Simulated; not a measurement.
Values are calculated unless marked as measured or tabulated.
Sg4+, configuration [Hg] 5f14 6p5.5 6d2 7s0.5 (fractional occupations, a model configuration). Code: a radial shooting solver on a logarithmic mesh with Libxc functionals. Model: scalar-relativistic Kohn-Sham, PBEsol, spin-polarised, spherical densities, finite nucleus; open shells are filled with parallel spins first (spin-orbit coupling, left out, can overturn this in heavy ions); Fermi nuclear charge, rms radius 5.97 fm (estimated from 0.836 A^(1/3) + 0.57 fm).

Local quantities along the radius. ELF = 1/(1 + alpha^2) is the electron localisation function; alpha = (tau - tau_W)/tau_unif compares the Pauli kinetic energy density with that of the uniform gas (summed over spins); r v_xc is r times the local exchange-correlation potential of spin up (hartree bohr); -r V(r) is the screened charge that the Kohn-Sham potential of spin up presents (atomic units). tau is taken from the large components.

r (bohr)     ELF    alpha    r v_xc  -r V(r)
0.0005507  1.000  0.01302   -0.1369    105.6
0.0006411  1.000  0.01413   -0.1462    105.5
0.0007523  1.000  0.01552   -0.1574    105.4
0.0008758  1.000  0.01711   -0.1697    105.3
0.00102    1.000  0.01903   -0.1835    105.2
0.001187   1.000  0.02138   -0.1990    105.0
0.001382   0.999  0.02428   -0.2162    104.9
0.001609   0.999  0.02794   -0.2351    104.7
0.001888   0.999  0.03290   -0.2568    104.5
0.002198   0.998  0.03907   -0.2788    104.2
0.002559   0.998  0.04728   -0.3022    103.9
0.002979   0.997  0.05844   -0.3266    103.5
0.003467   0.995  0.07397   -0.3515    103.2
0.004037   0.991  0.09613   -0.3765    102.7
0.004737   0.983   0.1307   -0.4021    102.2
0.005515   0.968   0.1804   -0.4251    101.6
0.00642    0.938   0.2565   -0.4459    100.9
0.007474   0.877   0.3740   -0.4639    100.2
0.008701   0.767   0.5517   -0.4789    99.29
0.01013    0.608   0.8028   -0.4913    98.32
0.01189    0.444    1.119   -0.5039    97.17
0.01384    0.352    1.358   -0.5203    95.93
0.01611    0.340    1.394   -0.5502    94.54
0.01875    0.407    1.206   -0.6005    93.00
0.02183    0.533   0.9355   -0.6672    91.29
0.02562    0.666   0.7083   -0.7421    89.29
0.02983    0.739   0.5941   -0.8057    87.17
0.03472    0.747   0.5826   -0.8535    84.83
0.04042    0.678   0.6889   -0.8804    82.27
0.04706    0.531   0.9401   -0.8883    79.47
0.05479    0.385    1.264   -0.8929    76.44
0.06429    0.357    1.343   -0.9338    73.01
0.07485    0.470    1.062    -1.030    69.53
0.08713    0.626   0.7733    -1.141    65.84
0.1014     0.697   0.6590    -1.218    61.94
0.1181     0.641   0.7489    -1.237    57.88
0.1375     0.459    1.086    -1.206    53.66
0.1613     0.330    1.424    -1.193    49.11
0.1878     0.426    1.160    -1.299    44.79
0.2186     0.622   0.7795    -1.436    40.47
0.2545     0.708   0.6426    -1.513    36.24
0.2963     0.644   0.7429    -1.478    32.18
0.3477     0.419    1.178    -1.348    28.13
0.4048     0.289    1.569    -1.262    24.50
0.4713     0.425    1.163    -1.351    21.14
0.5486     0.613   0.7941    -1.454    17.98
0.6387     0.638   0.7533    -1.494    15.08
0.7435     0.564   0.8788    -1.459    12.55
0.8726     0.482    1.036    -1.391    10.35
1.016      0.464    1.074    -1.339    8.710
1.183      0.491    1.018    -1.294    7.465
1.377      0.501   0.9971    -1.234    6.548
1.603      0.456    1.091    -1.147    5.891
1.866      0.371    1.302    -1.040    5.431
2.189      0.288    1.573   -0.9111    5.091
2.549      0.230    1.831   -0.7616    4.838
2.967      0.168    2.223   -0.5878    4.615
3.454      0.095    3.083   -0.4690    4.477
4.022      0.035    5.222   -0.4180    4.420
4.682      0.008    11.36   -0.3228    4.323
5.494      0.001    35.16   -0.1857    4.186
6.396      0.000    142.7  -0.08839    4.088

On this mesh the ELF has minima near r = 0.016, 0.064, 0.16, 0.40 bohr, which separate the shells, and maxima near 0.035 (0.75), 0.10 (0.70), 0.25 (0.71), 0.64 (0.64), 1.4 (0.50).

Cost: the run behind this took 0.49 s on one thread (processor not recorded).
